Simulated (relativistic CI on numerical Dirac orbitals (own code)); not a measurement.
Electric-dipole lines of Md I

Calculated at this level of theory: Dirac-Coulomb-Breit CI, separate exchange-only KLI orbitals for each configuration, model QED (radiative potential, 1s self-energy scaled to tabulated hydrogen-like ionisation energies), valence Slater integrals scaled by 0.85, P86 correlation energy added to each configuration (own radial code, finite nucleus).

Configurations in the expansion (outside the closed core [Rn]): 5f13 7s2, 5f13 7s 7p, 5f13 7p2, 5f13 7s 7d, 5f13 6d2, 5f14 7s, 5f13 7s 6d, 5f14 7p, 5f13 7s 8s, 5f13 7s 8p, 5f13 7s 9s, 5f13 6d 7p, 5f13 7s 6f, 5f14 6d, 5f12 7s2 6d, 5f13 7s 9p. Levels of other configurations are missing.

```csv
λ vac (nm),Lower,Upper,A (s⁻¹),log gf,S velocity/length
329.20,5f13 7s 7p 4D_7/2 [2],5f13 7p2 2F°_5/2 [197],6.33e+07,-0.21,0.91
335.42,5f13 7s 7p 4D_7/2 [2],5f13 7p2 4F°_9/2 [191],1.44e+08,0.39,0.93
341.96,5f13 7s 7p 2G_7/2 [4],5f13 7p2 2F°_5/2 [197],1.16e+08,0.09,0.96
378.22,5f13 7s 7p 2G_7/2 [4],5f13 7p2 4F°_7/2 [147],5.43e+07,-0.03,0.89
383.63,5f13 7s 7p 4G_9/2 [5],5f13 7p2 4F°_7/2 [147],1.16e+08,0.31,0.88
389.40,5f13 7s 7p 4D_5/2 [6],5f13 7p2 4F°_7/2 [147],7.86e+07,0.16,0.87
392.28,5f13 7s2 2F°_5/2 [3],5f13 7s 7p 2D_3/2 [109],8.02e+07,-0.13,0.82
393.37,5f13 7s2 2F°_7/2 [1],5f13 7s 7p 2D_5/2 [21],2.34e+08,0.51,0.81
394.57,5f13 7s2 2F°_5/2 [3],5f13 7s 7p 2F_5/2 [106],1.27e+08,0.25,0.84
395.70,5f13 7s2 2F°_5/2 [3],5f13 7s 7p 2D_3/2 [105],1.37e+08,0.11,0.82
398.30,5f13 7s2 2F°_7/2 [1],5f13 7s 7p 2G_9/2 [17],1.85e+08,0.64,0.82
399.14,5f13 7s 7p 4G_11/2 [7],5f13 7p2 4F°_9/2 [191],1.25e+08,0.47,0.83
404.80,5f13 7s2 2F°_7/2 [1],5f13 7s 7p 2F_7/2 [14],1.35e+08,0.42,0.86
405.66,5f13 7s2 2F°_5/2 [3],5f13 7s 7p 2G_7/2 [97],9.95e+07,0.29,0.84
438.52,5f13 7s 7p 4G_9/2 [5],5f13 7s 7d 4H°_11/2 [88],1.97e+07,-0.17,0.78
489.46,5f13 7s 6d 4H°_11/2 [20],5f13 6d 7p 4I_13/2 [192],9.20e+07,0.67,1.23
538.18,5f13 7s 6d 2H°_9/2 [22],5f13 6d 7p 2I_11/2 [170],9.64e+07,0.70,0.92
605.83,5f13 7s 7p 4D_7/2 [2],5f13 7s 8s 4F°_9/2 [54],2.47e+07,0.13,0.62
619.22,5f13 7s 7p 2G_9/2 [17],5f13 7s 7d 2H°_11/2 [104],2.63e+07,0.26,0.74
628.81,5f13 7s 7p 2G_7/2 [4],5f13 7s 8s 2F°_5/2 [58],3.19e+07,0.05,0.57
655.01,5f13 7s 7p 4G_9/2 [5],5f13 7s 8s 4F°_7/2 [56],2.48e+07,0.11,0.52
666.65,5f13 7s 7p 4G_9/2 [5],5f13 7s 8s 4F°_9/2 [54],1.51e+07,0.00,0.58
672.01,5f13 7s 7p 4D_5/2 [6],5f13 7s 8s 4F°_7/2 [56],2.02e+07,0.04,0.51
831.97,5f13 7s 7p 4D_7/2 [2],5f13 7s 6d 2G°_7/2 [34],3.43e+06,-0.55,0.60
870.48,5f13 7s 7p 4D_7/2 [2],5f13 7s 6d 4F°_7/2 [30],3.26e+06,-0.53,0.57
918.62,5f13 7s 7p 2G_7/2 [4],5f13 7s 6d 2G°_7/2 [34],5.17e+06,-0.28,0.74
968.91,5f13 7s 7p 4G_9/2 [5],5f13 7s 6d 4G°_9/2 [32],5.72e+06,-0.09,0.67
977.29,5f13 7s 7p 4D_7/2 [2],5f13 7s 6d 4D°_7/2 [24],5.50e+06,-0.20,0.71
987.43,5f13 7s 7p 4D_5/2 [6],5f13 7s 6d 2G°_7/2 [34],3.65e+06,-0.37,0.73
991.99,5f13 7s 7p 4D_5/2 [6],5f13 7s 6d 2F°_5/2 [33],5.41e+06,-0.32,0.67
```

Terms are leading LS components. Brackets give the number of a level in order of energy, since labels repeat. The list gives strong lines, with weight on those to low levels, among the lowest 200 of 554 levels, so that lines to higher ones, which can be the strongest, are missing, and without lines across small gaps between configurations, and without 22 lines that miss the measured interval by over 3.5 %, start from a term whose rates miss tabulated ones by over 60 %, have gauges far apart or, lacking measured levels, span too small a gap for the errors found; lines with a level outside our table were not tested and can miss by more. Levels whose partners in the same complex of configurations lie outside the list can be far off, and so can their lines. Rates are taken at the computed energies, electric ones in the length gauge. A velocity-to-length ratio far from 1 marks an uncertain rate.

Correlation outside the listed configurations is missing or only estimated: errors of thousands of cm⁻¹ between configurations and terms are usual at this charge. Rates and lifetimes follow the computed energies and can be off by large factors. The fine structure of a lone outer electron comes out too small, for d and f at times inverted, and misplaced configurations move strength between like terms.

LS names give the leading component of a level, which can be under half, so a name can repeat, a term be missing and a line seem to break the LS rules.

Cost: the run behind this took 3.5 s on one thread (processor not recorded).
